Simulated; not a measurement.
Reactions of CH$_{7}$BFNOSi, SMILES `C[SiH2]OB(N)F`.

Computed with an electronic-structure code on PBE0-D4/def2-TZVP structures; ΔE is electronic, products minus reactants. CCSD(T)/CBS adds triple-zeta CCSD(T) − MP2 to the extrapolated MP2 energy (def2 sets, frozen cores). This one scheme is used for every species. Functionals use def2-TZVPP. B3LYP here is the variant with VWN-RPA as its local correlation; programs differ in this. def2 core potentials past Kr. For Br, Sn, Te outer-core shells are correlated without core-valence functions, which leaves a few kJ/mol of doubt a bond. Scalar relativity is left out up to krypton. One conformer a species, not always the lowest.

| reaction | B3LYP-D4 (kJ/mol) | ωB97M-V (kJ/mol) | HF/CBS(def2) (kJ/mol) | CCSD(T)/CBS(def2) (kJ/mol) |
| --- | --- | --- | --- | --- |
| `C[SiH2]OB(N)F` + `CCF` → `NB(F)F` + `CCO[SiH2]C` | -8 | -8 | -2 | -10 |
| `C[SiH2]OB(N)F` + HCl → `C[SiH2]Cl` + `NB(O)F` | 7 | 3 | 11 | 5 |
| `C[SiH2]OB(N)F` + CH₃SH → `CSB(N)F` + `C[SiH2]O` | 72 | 70 | 94 | 69 |
| `C[SiH2]OB(N)F` + H₂Te → `NB(F)[TeH]` + `C[SiH2]O` | 94 | 93 | 116 | 87 |
| `C[SiH2]OB(N)F` + `[NH2][SnH3]` → `C[SiH2][NH][SnH3]` + `NB(O)F` | 46 | 44 | 56 | 41 |
| `C[SiH2]OB(N)F` + `C[SiH3]` → `C[SiH2]B(N)F` + `C[SiH2]O` | 151 | 152 | 180 | 149 |
| `C[SiH2]OB(N)F` + HBr → `C[SiH2]Br` + `NB(O)F` | 10 | 6 | 15 | 5 |
| `C[SiH2]OB(N)F` + `C#CC` → `C#CC[SiH2]C` + `NB(O)F` | 109 | 106 | 131 | 107 |
| `C[SiH2]OB(N)F` + `[NH2][ZnH]` → `C[SiH2][NH][ZnH]` + `NB(O)F` | 41 | 39 | 49 | 38 |
| `C[SiH2]OB(N)F` + `C=N` → `C=N[SiH2]C` + `NB(O)F` | 66 | 66 | 76 | 67 |

Largest T1 diagnostic: 0.016, for `[NH2][ZnH]`.

Wall-clock times of runs on species here (2 to 15 atoms): PBE0-D4/def2-TZVPP single point (24 runs), 0.2 to 6.5 s each on 2 to 4 threads, plus one NVIDIA H100 GPU for 2 of the runs; PBE0-D4/def2-TZVP vibrational analysis (19 runs), 1.5 s to 2.6 min each on 2 to 4 threads. They ran on various AMD EPYC, Arm Neoverse and Intel Xeon processors (where recorded). Some hosts and some GPUs were shared, so the times are rough. The program was a development build.
